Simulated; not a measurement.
Series: hydrosilsesquioxane cages (HSiO1.5)n. Gas-phase values, no solvent. Each species was relaxed from one start; no search for lower structures was made at this level.

The HOMO–LUMO gap from two functionals at the same geometries (PBE-D3(BJ)/def2-SVP), both: PBE-D3(BJ)/def2-SVP and PBE0-D3(BJ)/def2-SVP.

| species | PBE0-D3(BJ)/def2-SVP (eV) |
|---|---|
| (HSiO1.5)6 cage, 3-membered prism | 10.15 |
| (HSiO1.5)8 cage, 4-membered prism | 9.39 |
| (HSiO1.5)10 cage, 5-membered prism | 9.64 |
| (HSiO1.5)12 cage, 6-membered prism | 9.77 |

Task: What does PBE-D3(BJ)/def2-SVP give for each?

Result: 
- (HSiO1.5)6 cage, 3-membered prism: 7.53
- (HSiO1.5)8 cage, 4-membered prism: 6.83
- (HSiO1.5)10 cage, 5-membered prism: 7.08
- (HSiO1.5)12 cage, 6-membered prism: 7.12
Over these rows, drawn at random from the members with no instability flagged (it was tested for open shells, ions and some series alone), PBE minus PBE0-D3(BJ): mean -2.60 eV, from -2.65 eV to -2.56 eV.
